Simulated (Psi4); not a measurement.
Someone meant to run MP2/cc-pVDZ in Psi4 on HClO, charge +1, doublet, geometry from GFN2-xTB (a state made from the parent by changing its charge; the spin is typed, not shown lowest).

The Psi4 input:
```
memory 2 GB

molecule mol {
1 2
O    -0.043832    1.021486    0.014691
H    -0.966721    1.402032    0.005034
Cl    0.077493   -0.563172   -0.007209
}

set {
  basis cc-pvdz
  reference uhf
  e_conv df
}

energy('mp2')
print_variables()
```

The log (banner, timings and long lists left out):

```
Error: option E_CONV is not contained in the list of available options.

Error: option E_CONV is not contained in the list of available options.

Did you mean?

Did you mean?

Traceback (most recent call last):
  File "psi4", line 375, in <module>
  File "<string>", line 24, in <module>

RuntimeError:
Fatal Error: E_CONV is not a valid option.
The most recent 5 function calls were:

psi::PsiException::PsiException(std::__cxx11::basic_string<char, std::char_traits<char>, std::allocator<char> >, char const*, int)

Printing out the relevant lines from the Psithon --> Python processed input file:
    Cl    0.077493   -0.563172   -0.007209
    ""","mol")
    core.IO.set_default_namespace("mol")
    core.set_global_option("BASIS", "cc-pvdz")
    core.set_global_option("REFERENCE", "uhf")
--> core.set_global_option("E_CONV", "df")
    energy('mp2')
    print_variables()

!----------------------------------------------------------------------------------!
!                                                                                  !
! Fatal Error: E_CONV is not a valid option.                                       !
! The most recent 5 function calls were:                                           !
! psi::PsiException::PsiException(std::__cxx11::basic_string<char,                 !
!     std::char_traits<char>, std::allocator<char> >, char const*, int)            !
!                                                                                  !
!----------------------------------------------------------------------------------!
```

Why isn't this the intended calculation, and what should change?

An option was typed that Psi4 doesn't have. The program stops before any SCF cycle: `Fatal Error: E_CONV is not a valid option.`. Mend: drop it, or use the name from the manual with a value that fits.
```diff
   reference uhf
-  e_conv df
 }
```
The mended run converges to -534.80810 Eh.
